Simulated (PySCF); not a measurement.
Rf⁹⁴⁺: ionisation energy

Rf⁹⁴⁺ [Ne] → Rf⁹⁵⁺ [He] 2s2 2p5 [2p1/2^2 2p3/2^3, M_J = 3/2], as a difference of total energies. All numbers are calculated (PySCF 2.14, the two-component X2C-1e Hamiltonian, in an uncontracted even-tempered set (16 s from 100 bohr⁻², ratio 2.4; 14 p from 130 bohr⁻², ratio 2.4; 5 d from 450 bohr⁻², ratio 2.6; 4 f from 670 bohr⁻², ratio 2.6)). Correlated levels: nothing frozen; the 26 highest virtual spinors dropped. "Screened" scales the spin-orbit matrix elements by Boettger's factors to mimic the two-electron term; Breit and QED terms are absent.

```json
{"method": "GHF (spin-free)", "ionisation energy (eV)": "34882.0"}
{"method": "GMP2 (spin-free)", "ionisation energy (eV)": "34883.9"}
{"method": "GHF (screened spin-orbit)", "ionisation energy (eV)": "33121.4"}
{"method": "GMP2 (screened spin-orbit)", "ionisation energy (eV)": "33123.3"}
```

For this ion Breit and QED terms and the two-electron picture change, all absent here, outweigh the correlation shift from GHF to GMP2.

The spin-free rows lack the spin-orbit shift.

For comparison: 33100 ± 400 eV (theoretical estimate listed by NIST; NIST Atomic Spectra Database, ionization energies).
